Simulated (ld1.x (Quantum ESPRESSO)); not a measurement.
**Plane-wave convergence, TM potential for actinium (Ac)**

```json
{"Element": "Ac", "Generator": "ld1.x (Quantum ESPRESSO) 7.5", "Type": "norm-conserving Troullier–Martins (Kleinman–Bylander form)", "Functional": "PW91", "Relativity": "scalar-relativistic", "Frozen core": "[Rn]", "Valence charge": "3", "Reference configuration": "6d1.5 7s1.5 7p0", "Partial waves": "7s (bound): rc 3.10 bohr; 7p (bound, empty): rc 4.15 bohr; 6d (bound): rc 2.70 bohr; 5f channel at 0.45 Ry: rc 4.05 bohr", "Local potential": "all-electron potential smoothed inside 3.00 bohr (lloc = -1)", "Core correction": "a·sin(br)/r model core inside 2.25 bohr"}
```

The pseudo-atom Hamiltonian at the reference potential is diagonalised in spherical Bessel functions j_l(qr) that vanish at 20 bohr, with q² up to the cutoff. All-electron valence levels (Ry): 7s -0.2810, 7p -0.0845, 6d -0.1521.

Q: How do the lowest levels (Ry) of each channel move with the cutoff, and are there ghosts?

A:

| cutoff (Ry) | s #1 | s #2 | s #3 | p #1 | p #2 | p #3 | d #1 | d #2 | f #1 | Σ f·Δε (mRy) |
| --- | --- | --- | --- | --- | --- | --- | --- | --- | --- | --- |
| 8 | -1.7828 | -0.2799 | -0.0063 | -0.4434 | -0.0843 | 0.0520 | -0.1514 | 0.0423 | 0.0853 | 2.6 |
| 10 | -1.8269 | -0.2800 | -0.0063 | -0.4863 | -0.0843 | 0.0519 | -0.1516 | 0.0422 | 0.0851 | 2.2 |
| 12 | -1.8359 | -0.2803 | -0.0065 | -0.5020 | -0.0844 | 0.0518 | -0.1517 | 0.0422 | 0.0845 | 1.7 |
| 15 | -1.8371 | -0.2807 | -0.0066 | -0.5110 | -0.0844 | 0.0518 | -0.1519 | 0.0422 | 0.0761 | 0.8 |
| 18 | -1.8377 | -0.2808 | -0.0066 | -0.5131 | -0.0844 | 0.0518 | -0.1520 | 0.0422 | -0.1081 | 0.3 |
| 21 | -1.8382 | -0.2808 | -0.0066 | -0.5135 | -0.0844 | 0.0518 | -0.1521 | 0.0422 | -0.4789 | 0.2 |
| 400 | -1.8390 | -0.2810 | -0.0066 | -0.5136 | -0.0844 | 0.0518 | -0.1521 | 0.0422 | -1.0393 | 0.0 |

Result: ghost states, extra bound levels that the all-electron valence spectrum of the same l lacks: s at -25.0 eV, f at -14.1 eV, p at -7.0 eV (a true bound ghost makes a file unfit for plane-wave use); 10 mRy is reached at 8 Ry and 1 mRy at 15 Ry.

1 of 7 tests not solved or not reliable.

Timing: the calculation behind this took 2.4 s (wall time) on one thread (processor not recorded).
